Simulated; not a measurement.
Program: an electronic-structure code. Geometries: PBE0-D4/def2-TZVP. ΔE: electronic, gas phase. CBS: MP2 limit from def2 TZ/QZ plus the TZ coupled-cluster correction, frozen cores. DFT in def2-TZVPP. B3LYP here is the variant with VWN-RPA as its local correlation; programs differ in this. For Ge outer-core shells are correlated without core-valence functions, which leaves a few kJ/mol of doubt a bond. Scalar relativity is left out up to krypton. One conformer a species, not always the lowest.

Reaction (redistribution): `C[S][Zn][CH3]` + `[SiH3]C[CH2][GeH3]` → `[CH3][Zn][CH2][CH2][GeH3]` + `CS[SiH3]`

```csv
level,ΔE (kJ/mol),difference from CCSD(T)/CBS
r2SCAN-D4,49.8,-2.1
ωB97X-V,51.6,-0.3
ωB97M-V,50.4,-1.5
PBE,47.9,-4.0
r2SCAN,50.2,-1.7
PBE0,52.2,0.3
B3LYP,55.1,3.2
MP2/def2-TZVPP,45.9,-6.0
HF/def2-QZVPP,72.8,20.9
CCSD/CBS(def2),55.1,3.2
CCSD(T)/CBS,51.9,0
```

Largest T1 diagnostic among the species: 0.013.

The D4 term adds −3.1 kJ/mol with B3LYP and −1.6 kJ/mol with PBE0; it sums over pairs of atoms, weighted by their polarisabilities, and B3LYP, whose exchange is more repulsive, gets the larger term. In def2-TZVPP, CCSD(T) changes the Hartree–Fock value by −22.9 kJ/mol (the triples alone add −3.2 kJ/mol) and MP2 changes it by −25.8 kJ/mol. From PBE to PBE0 (25 % exact exchange), in def2-TZVPP and without D4, ΔE moves by +4.3 kJ/mol.

CCSD(T)/CBS has its own doubt, a few kJ/mol and more with outer-core shells, so smaller differences from it don't rank the levels.

Wall-clock times of runs on species here (9 to 15 atoms): PBE0-D4/def2-TZVPP single point (4 runs), 1.2 to 5.5 s each on 2 to 4 threads, plus one NVIDIA H100 GPU for 2 of the runs; PBE0-D4/def2-TZVP vibrational analysis (3 runs), 39 s to 3.3 min each on 2 to 4 threads, plus one NVIDIA H100 GPU for one of the runs. They ran on AMD EPYC 7R13 or Arm Neoverse V2. The hosts and some GPUs were shared, and the program was a development build.
